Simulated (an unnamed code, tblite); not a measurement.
Cost and result up the ladder for trans-Ni(CN)2(AsMe3)2 (C8H18As2N2Ni) (31 atoms). Charge 0, multiplicity 1. Geometry: PBE-D4/def2-SVP.

```xyz
31

Ni    0.0001    0.0103    0.0055
C     0.7739    0.4414   -1.6106
N     1.2366    0.7153   -2.6641
As    1.9816   -0.5851    0.9220
C     2.3841    0.3217    2.6038
C     2.0427   -2.4692    1.4328
C     3.6007   -0.3371   -0.1396
H     3.3216   -0.0734    3.0413
H     1.5297    0.1482    3.2853
H     2.4861    1.4075    2.4161
H     1.1925   -2.6553    2.1163
H     1.9288   -3.0956    0.5278
H     3.0023   -2.7029    1.9337
H     3.4831   -0.8856   -1.0928
H     3.7027    0.7381   -0.3791
H     4.4903   -0.6967    0.4130
C    -0.7759   -0.4389    1.6156
N    -1.2386   -0.7451    2.6602
As   -1.9807    0.6012   -0.9150
C    -2.4301   -0.4257   -2.5140
C    -3.5860    0.4744    0.1880
C    -2.0107    2.4399   -1.5722
H    -3.3670   -0.0461   -2.9664
H    -2.5499   -1.4912   -2.2408
H    -1.5855   -0.3224   -3.2215
H    -3.6913   -0.5700    0.5367
H    -3.4516    1.1157    1.0792
H    -4.4807    0.7867   -0.3848
H    -1.8694    3.1330   -0.7213
H    -1.1665    2.5522   -2.2788
H    -2.9731    2.6548   -2.0761
```

The unnamed code on 4 threads of Arm Neoverse V1 on a shared host; xTB runs through tblite. Times are rough, summed over both states, and most runs start from the orbitals of an earlier one. No level here is sound enough to serve as a yardstick. The other state is a triplet at its own geometry.

The xTB rows come from tblite. The name describes the singlet; other states may take another shape.

Run but left out: HF/STO-3G (singlet: restricted singlet, unstable in another Hartree–Fock run and untested here).

xTB has no spin-polarisation term.

```json
{"level": "PBE0-D4/def2-SVP", "functions": "325", "triplet − singlet (eV)": "1.08", "remarks": "restricted SCF unstable in HF (singlet)"}
{"level": "GFN1-xTB", "functions": "103", "triplet − singlet (eV)": "1.66", "remarks": "–"}
{"level": "PBE-D4/def2-SVP", "functions": "325", "triplet − singlet (eV)": "1.54", "remarks": "restricted SCF unstable in HF (singlet)"}
{"level": "GFN2-xTB", "functions": "85", "triplet − singlet (eV)": "1.58", "remarks": "–"}
```

(1) Estimate how long each takes.

Results:

(1) PBE-D4/def2-SVP 36 s; PBE0-D4/def2-SVP 97 s. On shared hardware such times vary by a factor of up to 3.
